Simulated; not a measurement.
The gradient vanishes at this geometry of CBr3 (point group D3h).

```xyz
4

C      0.0000     0.0000     0.0000
Br     1.8480     0.0000     0.0000
Br    -0.9240     1.6004     0.0000
Br    -0.9240    -1.6004     0.0000
```
Charge 0, spin multiplicity 2.

Is this stationary point a minimum or a saddle point for PBE0-D3(BJ)/def2-TZVP, unrestricted as run? Give the evidence from the Hessian.

First-order saddle, 205i cm⁻¹. Harmonic wavenumbers (cm⁻¹): 205i, 161, 161, 294, 842, 842. The lowest imaginary mode moves mainly C1. Stepping along it and relaxing lowers the energy by 0.77 kcal/mol: the bonds are kept, in a shape that is pyramidal, angles summing to 353° (that point against this one: another conformation or arrangement), and the point group is then C3v (minimum). The finite-difference Hessian keeps the D3 coordination weights fixed. At the final point <S²> = 0.76.
